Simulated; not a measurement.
Program: an electronic-structure code.

Input file:

```yaml
crystal:
  periodic: [false, false, false]
  atoms:
    - { symbol: C, position_ang: [-1.275525, -0.787361, 0.415219] }
    - { symbol: B, position_ang: [0.024955, -0.01298, 0.787169] }
    - { symbol: Si, position_ang: [1.309006, 0.611048, -0.654167] }
    - { symbol: F, position_ang: [1.074369, -0.266836, -2.028258] }
    - { symbol: F, position_ang: [0.901455, 2.166912, -1.016854] }
    - { symbol: H, position_ang: [-1.992529, 0.061913, 0.245896] }
    - { symbol: H, position_ang: [-1.248226, -1.3478, -0.540048] }
    - { symbol: H, position_ang: [-1.724667, -1.394959, 1.226501] }
    - { symbol: H, position_ang: [0.227274, 0.333024, 1.940251] }
    - { symbol: H, position_ang: [2.786988, 0.585939, -0.372809] }
magnetization:
  spin_polarized: true
basis:
  gaussian: { orbitals: def2-SVP }
hamiltonian:
  xc: revpbe
  dispersion: d4
neb:
  order_check: false
  images: 0
  f_tol: 0.05
  max_iterations: 8
  spring: 20.0
  final_atoms:
    - { symbol: C, position_ang: [-0.93594131, -0.34945047, 0.32556863] }
    - { symbol: B, position_ang: [0.62891679, -0.05246704, 0.88788289] }
    - { symbol: Si, position_ang: [0.97833723, 0.48512359, -0.95847651] }
    - { symbol: F, position_ang: [1.01551755, -0.54270355, -2.23018654] }
    - { symbol: F, position_ang: [0.40993871, 1.8647423, -1.62804269] }
    - { symbol: H, position_ang: [-1.51314084, 0.5196362, -0.05476768] }
    - { symbol: H, position_ang: [-1.05683121, -1.19660596, -0.38053084] }
    - { symbol: H, position_ang: [-1.43324679, -0.65419645, 1.27321702] }
    - { symbol: H, position_ang: [1.26387311, -1.0567657, 1.16400405] }
    - { symbol: H, position_ang: [0.72567677, 0.93158709, 1.60423167] }
  initial_path:
    images:
      - { positions_ang: [[-1.275525, -0.787361, 0.415219], [0.024955, -0.01298, 0.787169], [1.309006, 0.611048, -0.654167], [1.074369, -0.266836, -2.028258], [0.901455, 2.166912, -1.016854], [-1.992529, 0.061913, 0.245896], [-1.248226, -1.3478, -0.540048], [-1.724667, -1.394959, 1.226501], [0.227274, 0.333024, 1.940251], [2.786988, 0.585939, -0.372809]] }
      - { positions_ang: [[-1.24795232, -0.74446781, 0.41271106], [0.09226401, -0.04620923, 0.74340749], [1.29635123, 0.62954898, -0.70209746], [1.16181452, -0.2903257, -2.06057755], [0.80796408, 2.15181957, -1.09101322], [-1.9494199, 0.13086148, 0.2185656], [-1.24884998, -1.33862272, -0.51048861], [-1.68644143, -1.2973995, 1.25050009], [0.37827741, 0.17218971, 1.87936352], [2.47909238, 0.58150522, -0.13747091]] }
      - { positions_ang: [[-1.22037964, -0.70157462, 0.41020313], [0.15957301, -0.07943847, 0.69964599], [1.28369647, 0.64804997, -0.75002793], [1.24926003, -0.31381541, -2.0928971], [0.71447315, 2.13672715, -1.16517244], [-1.90631079, 0.19980996, 0.19123519], [-1.24947395, -1.32944545, -0.48092922], [-1.64821587, -1.19983999, 1.27449917], [0.52928083, 0.01135541, 1.81847605], [2.17119677, 0.57707144, 0.09786717]] }
      - { positions_ang: [[-1.19280696, -0.65868143, 0.40769519], [0.22688202, -0.1126677, 0.65588448], [1.2710417, 0.66655095, -0.79795839], [1.33670555, -0.33730511, -2.12521665], [0.62098223, 2.12163472, -1.23933167], [-1.86320169, 0.26875844, 0.16390479], [-1.25009793, -1.32026817, -0.45136983], [-1.6099903, -1.10228049, 1.29849826], [0.68028424, -0.14947888, 1.75758857], [1.86330115, 0.57263766, 0.33320526]] }
      - { positions_ang: [[-1.16523428, -0.61578824, 0.40518725], [0.29419102, -0.14589694, 0.61212297], [1.25838694, 0.68505194, -0.84588885], [1.42415106, -0.36079481, -2.1575362], [0.5274913, 2.1065423, -1.31349089], [-1.82009258, 0.33770692, 0.13657438], [-1.2507219, -1.31109089, -0.42181044], [-1.57176474, -1.00472098, 1.32249734], [0.83128765, -0.31031317, 1.69670109], [1.55540554, 0.56820388, 0.56854334]] }
      - { positions_ang: [[-1.10791104, -0.5492038, 0.3852826], [0.37787246, -0.12253947, 0.68106295], [1.18837451, 0.63506985, -0.87403577], [1.32199268, -0.406272, -2.17569879], [0.49810315, 2.0460923, -1.39212884], [-1.74335465, 0.38318924, 0.08873887], [-1.20224923, -1.28246966, -0.41149054], [-1.53713525, -0.91708985, 1.31017726], [0.93943402, -0.4969263, 1.56352683], [1.34797335, 0.65904968, 0.82746543]] }
      - { positions_ang: [[-1.0505878, -0.48261936, 0.36537794], [0.46155391, -0.09918199, 0.75000293], [1.11836208, 0.58508776, -0.90218268], [1.21983431, -0.45174918, -2.19386137], [0.468715, 1.9856423, -1.47076679], [-1.66661671, 0.42867156, 0.04090335], [-1.15377656, -1.25384843, -0.40117064], [-1.50250576, -0.82945871, 1.29785718], [1.04758038, -0.68353943, 1.43035257], [1.14054116, 0.74989548, 1.08638751]] }
      - { positions_ang: [[-0.99326456, -0.41603491, 0.34547329], [0.54523535, -0.07582452, 0.81894291], [1.04834966, 0.53510568, -0.9303296], [1.11767593, -0.49722637, -2.21202396], [0.43932685, 1.9251923, -1.54940474], [-1.58987877, 0.47415388, -0.00693216], [-1.10530388, -1.22522719, -0.39085074], [-1.46787628, -0.74182758, 1.2855371], [1.15572674, -0.87015257, 1.29717831], [0.93310896, 0.84074128, 1.34530959]] }
      - { positions_ang: [[-0.93594131, -0.34945047, 0.32556863], [0.62891679, -0.05246704, 0.88788289], [0.97833723, 0.48512359, -0.95847651], [1.01551755, -0.54270355, -2.23018654], [0.40993871, 1.8647423, -1.62804269], [-1.51314084, 0.5196362, -0.05476768], [-1.05683121, -1.19660596, -0.38053084], [-1.43324679, -0.65419645, 1.27321702], [1.26387311, -1.0567657, 1.16400405], [0.72567677, 0.93158709, 1.60423167]] }
```

Command:

```bash
$ dft run input.yaml --threads 2 --pin off --max-ram 3072MiB --backend cpu --events-out ev --progress --plain --runs-dir out
```

What does the program answer?

The input was rejected before any iteration.

```
Error: 2 input errors — fix all and re-run
  1. invalid value for `neb.images`: must be ≥ 1; got 0
  2. invalid value for `neb.initial_path`: its number of entries is 9 where neb.images is 0 — a listed band holds both endpoints and every movable image in path order, neb.images + 2 = 2 entries, and is never re-spaced: set neb.images to 7, or list 2 entries
```

Run time: the revPBE-D4/def2-SVP path search behind this (10 atoms in its input) lasted 0.03 s of wall time on 2 threads of Intel Xeon Platinum 8259CL (Skylake/Cascade Lake). The host was shared with other jobs. The program was a development build.
